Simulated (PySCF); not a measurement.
The dipole of `C=C/C(=P/C(F)(F)F)C(F)(F)F` from its density and from atomic charges.

Coordinates (GFN2-xTB, Å) and charges (e) from the PBE0/pcSseg-1 density (PySCF):

```
atom       x       y       z  Mulliken      IAO  Hirshfeld  ESP-fitted
  C1   2.717  -0.249   0.320   -0.0718  -0.2709    -0.0693     -0.3639
  C2   1.679   0.555   0.559   -0.1525  -0.1391    -0.0571     -0.1478
  C3   0.281   0.261   0.327   -0.5764  -0.2670    -0.0749     +0.0216
  P4  -0.780   1.478   0.847   +0.4955  +0.3688    +0.1237     -0.1695
  C5  -2.570   0.864   0.522   +0.5539  +0.6387    +0.2018     +0.8535
  F6  -3.365   1.822   1.032   -0.2682  -0.2812    -0.1023     -0.2520
  F7  -2.898   0.746  -0.765   -0.2484  -0.2642    -0.0948     -0.2479
  F8  -2.885  -0.267   1.157   -0.2502  -0.2658    -0.0951     -0.2515
  C9  -0.028  -1.055  -0.329   +0.9044  +0.8002    +0.2577     +0.4683
 F10  -1.318  -1.239  -0.606   -0.2592  -0.2647    -0.0783     -0.1620
 F11   0.624  -1.188  -1.497   -0.2651  -0.2765    -0.0829     -0.1641
 F12   0.347  -2.095   0.436   -0.2647  -0.2759    -0.0844     -0.1634
 H13   2.619  -1.240  -0.088   +0.1478  +0.1683    +0.0432     +0.2024
 H14   3.718   0.078   0.540   +0.1365  +0.1693    +0.0625     +0.1920
 H15   1.853   1.537   0.983   +0.1184  +0.1602    +0.0504     +0.1844
```

Question: Form Σ q r in debye for every column and set it beside the full dipole.

Answer: The full density gives (2.97, 0.98, 0.62) D, 3.19 D in size; dipole vectors point from the negative to the positive end.

```json
{"scheme": "Mulliken", "μx": "5.25", "μy": "3.03", "μz": "1.70", "size (D)": "6.30", "share of the full size (%)": "197", "angle to the full dipole (°)": "12"}
{"scheme": "IAO", "μx": "4.47", "μy": "3.94", "μz": "2.03", "size (D)": "6.29", "share of the full size (%)": "197", "angle to the full dipole (°)": "24"}
{"scheme": "Hirshfeld", "μx": "2.05", "μy": "1.06", "μz": "0.57", "size (D)": "2.38", "share of the full size (%)": "74", "angle to the full dipole (°)": "9"}
{"scheme": "ESP-fitted", "μx": "3.01", "μy": "1.03", "μz": "0.65", "size (D)": "3.25", "share of the full size (%)": "102", "angle to the full dipole (°)": "1"}
```

Question: Which set comes closest?

Answer: Length of the difference vector: ESP-fitted 0.07 D, Hirshfeld 0.93 D, Mulliken 3.25 D, IAO 3.60 D. Closest: ESP-fitted. 

Question: What is left for the Hirshfeld atoms' own dipoles?

Answer: The Hirshfeld atoms' densities add up to the full density, so μ = Σ q r + Σ (atomic dipoles). The atomic dipoles sum to (2.97, 0.98, 0.62) − (2.05, 1.06, 0.57) = (0.92, -0.08, 0.05) D, 0.93 D in size.

Question: With the origin at the mean of the coordinates, (0.000, 0.001, 0.229) Å, which are the largest single terms, by size, of the IAO dipole along the direction of the full one?

Answer: C5 -6.35, F7 +3.38, F8 +3.30, F6 +3.26, C1 -3.22 D; all 15 atoms together +5.77 D. The single terms depend on the origin, their sum doesn't.

Question: Give the size of the full dipole in other units.

Answer: 3.19 D = 1.256 au = 0.664 e·Å = 10.64 × 10⁻³⁰ C·m.

The structure is a single GFN2-xTB conformer in the gas phase; no vibrational or solvent corrections.

The values belong to the conformer `[CH2:1]=[CH:2]/[C:3](=[P:4]/[C:5]([F:6])([F:7])[F:8])[C:9]([F:10])([F:11])[F:12]`: C1–C2–C3–P4 176°, C3–P4–C5–F6 176°, C2–C3–C9–F10 -176°.

Timing: the PBE0/pcSseg-1 NMR shielding run behind this (15 atoms in its input) needed 50 s on one thread of AMD EPYC 7R43, with a peak memory of 1.1 GiB. The host was shared with other jobs, which can slow a run.
